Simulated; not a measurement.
Problem. All-electron atom: neutral berkelium in [Rn] 5f9 7s2. Calculated with a radial shooting solver on a logarithmic mesh with Libxc functionals: scalar-relativistic Kohn-Sham, Slater X-alpha with alpha = 1.048, spin-polarised, spherical densities, finite nucleus; open shells are filled with parallel spins first (spin-orbit coupling, left out, can overturn this in heavy ions); Fermi nuclear charge, rms radius 5.82 fm (estimated from 0.836 A^(1/3) + 0.57 fm). Some entries of the table are withheld. Estimate them.

orbital  occ.  eigenvalue (eV)  r(max) (bohr)  <1/r> (bohr^-1)
1s down     1        -132620.8       0.007349            135.4
1s up       1        -132620.8       0.007349            135.4
2s up       1        -25417.87        0.04433            32.03
2s down     1        -25417.81        0.04433            32.03
2p up       3        -20744.27        0.03845            25.95
2p down     3        -20744.22        0.03845            25.95
3s up       1        -6558.080         0.1258            11.77
3s down     1        -6557.025         0.1258            11.77
3p up       3        -5273.797         0.1297            10.07
3p down     3        -5272.699         0.1297            10.07
3d up       5        -4247.747         0.1062            9.288
3d down     5        -4246.859         0.1062            9.289
4s up       1        -1736.189         0.2788            5.166
4s down     1        -1735.423         0.2788            5.165
4p up       3        -1315.521         0.3001            4.485
4p down     3        -1314.799         0.3002            4.485
4d up       5        -923.2028         0.3022            4.056
4d down     5        -922.4009         0.3022            4.056
4f up       7        -518.8929         0.2589            3.724
4f down     7        -517.7748         0.2590            3.725
5s up       1        -400.1547         0.5698            2.376
5s down     1        -396.5202         0.5688            2.386
5p up       3        -266.1520         0.6351            2.034
5p down     3        -261.6552         0.6335            2.043
5d up       5        -133.3214         0.7091            1.708
5d down     5        -128.1322         0.7064            1.716
6s up       1         -61.6955          1.192            1.022
6s down     1         -56.9913          1.198            1.006
6p up       3         -29.3480          1.432              (1)
6p down     3         -25.9702          1.454              (2)
5f up       7         -11.7460         0.8704            1.174
5f down     2          -6.7166         0.8690            1.143
7s up       1          -5.3819          3.071           0.3485
7s down     1          -4.9896          3.201           0.3327

Solution. 
(1) 6p up <1/r> (bohr^-1): 0.8011
(2) 6p down <1/r> (bohr^-1): 0.7756

Time and hardware: the run behind this took 0.42 s of wall time on one thread (processor not recorded).
